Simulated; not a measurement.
Reactions of AlBH₆OSi (`OB[SiH2][AlH2]`).

Gas-phase electronic energies from the program, PBE0-D4/def2-TZVP geometries. CCSD(T)/CBS is the MP2 limit (def2-TZVPP, def2-QZVPP) plus CCSD(T) − MP2 in def2-TZVPP, frozen cores. This one scheme is used for every species. DFT in def2-TZVPP. Each species was taken in one conformer, which may not be the lowest. Close contacts that the SMILES don't draw, and that count in the energies: Al···S 2.52 Å in `C[SiH](S)[SiH2][AlH2]`; O···B 1.68 Å in `BCO`.

```json
{"reaction": "`OB[SiH2][AlH2]` + `C[SiH](S)N[SiH3]` → `OBN[SiH3]` + `C[SiH](S)[SiH2][AlH2]`", "B2PLYP (kJ/mol)": "-113", "CCSD(T)/CBS(def2) (kJ/mol)": "-118"}
{"reaction": "`OB[SiH2][AlH2]` + `BCO` → `BCO[SiH2][AlH2]` + `BO`", "B2PLYP (kJ/mol)": "-88", "CCSD(T)/CBS(def2) (kJ/mol)": "-84"}
{"reaction": "`OB[SiH2][AlH2]` + `BCC(C)C` → `CC(C)[CH2][AlH2]` + `B[SiH2]BO`", "B2PLYP (kJ/mol)": "42", "CCSD(T)/CBS(def2) (kJ/mol)": "41"}
{"reaction": "`OB[SiH2][AlH2]` + BH₃ → `B[SiH2]BO` + `[AlH3]`", "B2PLYP (kJ/mol)": "25", "CCSD(T)/CBS(def2) (kJ/mol)": "26"}
```

Largest T1 diagnostic: 0.016, for `B[SiH2]BO`.

Wall-clock times of runs on species here: PBE0-D4/def2-TZVP vibrational analysis (10 runs), 3.5 s to 8.3 min each. They ran on 2 to 4 threads of various AMD EPYC, Arm Neoverse and Intel Xeon processors (where recorded). Some shared hosts; development build.
